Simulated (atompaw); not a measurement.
## LDA (PW92) PAW (atompaw) dataset for Po (Z = 84), scalar-relativistic all-electron reference.

atompaw 4.2.0.5 input, output lines left out:

```
Po 84
LDA-PW scalarrelativistic loggrid 2001 logderivrange -15 5 501
6 6 5 4 0 0
6 1 4
0 0 0
c
c
c
c
v
v
c
c
c
v
v
c
c
v
c
2
1.60 1.60 1.20 1.25
n
n
y
-1.75
n
custom rrkj vanderbiltortho sinc
bessel
1.10
1.60
1.45
1.60
1.25
1.60
```

All-electron outer shells of the reference configuration (LDA (PW92), scalar-relativistic, ld1.x):

```
shell  level (eV)  outermost node (bohr)  outermost maximum (bohr)
   4d     -458.76                   0.18                      0.38
   4f     -173.48                      –                      0.34
   5s     -172.13                   0.43                      0.76
   5p     -106.27                   0.47                      0.83
   5d      -33.34                   0.50                      0.99
   6s      -17.20                   0.96                      1.79
   6p       -5.81                   1.11                      2.30
```

(1) Does the generator finish with these settings?

Results:

(1) No. atompaw 4.2.0.5 stopped with "atompaw: The overlap operator has at least one negative eigenvalue!": the overlap operator built from these waves and projectors is not positive definite.

Timing: the atompaw run behind this lasted 7.2 s of wall time on one thread (processor not recorded).
